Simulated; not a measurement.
Values are calculated unless marked as measured or tabulated.
Species: Mc. Configuration: [Rn] 5f14 6d9 7s2 7p4 (a chosen configuration; the ground configuration is not known). Level of theory: scalar-relativistic Kohn-Sham, PBE, spin-polarised, spherical densities, finite nucleus; open shells are filled with parallel spins first (spin-orbit coupling, left out, can overturn this in heavy ions); Fermi nuclear charge, rms radius 6.1 fm (estimated from 0.836 A^(1/3) + 0.57 fm) (a radial shooting solver on a logarithmic mesh with Libxc functionals).

Unscreened Slater integrals over Kohn-Sham orbitals (hartree). They are taken over the spin-up orbitals.

integral      value
F0(7p,7p)   0.29612
F2(7p,7p)   0.15981
F0(7p,7s)   0.34512
G1(7p,7s)   0.16375
F0(7p,6d)   0.36476
F2(7p,6d)   0.12195
G1(7p,6d)  0.050769
G3(7p,6d)  0.041325
F0(7s,7s)   0.44799
F0(7s,6d)   0.50643
G2(7s,6d)   0.16801
F0(6d,6d)   0.62424
F2(6d,6d)   0.33547
F4(6d,6d)   0.22712

Derived for the open shells (J is the average intra-shell exchange parameter used in DFT+U). 6d: Racah B = F2/49 - 5 F4/441 = 0.004271 hartree, C = 35 F4/441 = 0.01803 hartree, C/B = 4.22, F4/F2 = 0.677, J = (F2 + F4)/14 = 0.04018 hartree. 7p: J = F2/5 = 0.03196 hartree.

The run behind this took 0.38 s of wall time on one thread of Arm Neoverse V2. The host was shared with other jobs, which can slow a run.
